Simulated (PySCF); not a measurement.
PySCF input:

```python
from pyscf import gto, scf, dft

mol = gto.M(
    atom='''
    C     1.21632433   -0.06610190   -0.33003638
    C    -0.01604231   -0.01371774    0.04003491
    O    -1.16868300    0.10870740    0.20657606
    H     2.14777190   -0.39074138    0.08740038
    ''',
    basis='def2-tzvpd',
    charge=0,
    spin=1,
    verbose=4,
)

mf = dft.UKS(mol, xc='bp86').density_fit(auxbasis='def2-universal-jkfit')
mf.grids.level = 3
mf.conv_tol = 1e-9
mf.max_cycle = 100
mf.max_memory = 1500
mf.kernel()
if not mf.converged:
    mf = mf.newton()
    mf.kernel(mf.make_rdm1())
for _ in range(2):
    mo, _, stable, _ = mf.stability(return_status=True)
    if stable:
        break
    mf.kernel(mf.make_rdm1(mo, mf.mo_occ))
mf.analyze()
```

Problem. What final total energy does it print?

Solution. -151.99342 Eh (BP86/def2-TZVPD).

It need not be the lowest isomer of its formula.
